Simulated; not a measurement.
Reactions of `N[SiH](O)Br`.

Gas-phase electronic energies from the program, PBE0-D4/def2-TZVP geometries. CBS: MP2 limit from def2 TZ/QZ plus the TZ coupled-cluster correction, frozen cores. Functionals use def2-TZVPP. def2 core potentials past Kr. For Br, Ga, I, Sn outer-core shells are correlated without core-valence functions, which leaves a few kJ/mol of doubt a bond. Scalar relativity is left out up to krypton. Each species was taken in one conformer, which may not be the lowest.

```
                                                                    reaction  CCSD/CBS(def2) (eV)  ωB97X-V (eV)  PBE0-D4 (eV)
             `N[SiH](O)Br` + `CN[SiH](F)Br` → `CN[SiH](O)Br` + `N[SiH](F)Br`                 0.04          0.03          0.04
                          `N[SiH](O)Br` + `[SnH4]` → `N[SiH](O)[SnH3]` + HBr                 0.99          1.02          0.95
             `N[SiH](O)Br` + `CO[SiH](C)Cl` → `CO[SiH](O)Br` + `C[SiH](N)Cl`                -0.03         -0.03         -0.04
                       `N[SiH](O)Br` + `C=C(C)I` → `C[SiH](O)Br` + `C=C(N)I`                 0.88          0.77          0.71
              `N[SiH](O)Br` + `[SiH3][SiH3]` → `N[SiH](O)[SiH2][SiH3]` + HBr                 1.19          1.14          1.07
`N[SiH](O)Br` + `[BH2][SnH2][SiH3]` → `N[SiH]([SiH3])Br` + `[BH2][SnH2][OH]`                 1.35          1.27          1.30
               `N[SiH](O)Br` + `N=C(O)C=CF` → `N=C(O)[SiH](N)O` + `F/C=C/Br`                 1.69          1.64          1.68
                          `N[SiH](O)Br` + `NP(O)O` → `N[Si](N)(O)Br` + `OPO`                -0.46         -0.44         -0.44
      `N[SiH](O)Br` + `N=[CH][GaH][OH]` → `O[SiH](O)Br` + `N=[CH][GaH][NH2]`                -0.37         -0.32         -0.32
               `N[SiH](O)Br` + `C[SiH](N)CN` → `NC[SiH](O)Br` + `C[SiH](N)N`                 0.01          0.02          0.00
```

Question: Give the CCSD(T)/CBS values in the same order. (Best estimate.)

Answer: Computed: 0.04, 0.97, -0.04, 0.86, 1.17, 1.32, 1.66, -0.45, -0.36, 0.01 eV.

Largest T1 diagnostic: 0.015, for `N=[CH][GaH][OH]`.

Wall-clock times of runs on species here (2 to 15 atoms): PBE0-D4/def2-TZVPP single point (30 runs), 0.5 to 6.5 s each on 2 to 4 threads, plus one NVIDIA H100 GPU for one of the runs; PBE0-D4/def2-TZVP vibrational analysis (20 runs), 3.5 s to 2.8 min each on 2 to 4 threads, plus one NVIDIA H100 GPU for 2 of the runs. They ran on various AMD EPYC, Arm Neoverse and Intel Xeon processors (where recorded). Some hosts and some GPUs were shared, and the program was a development build.
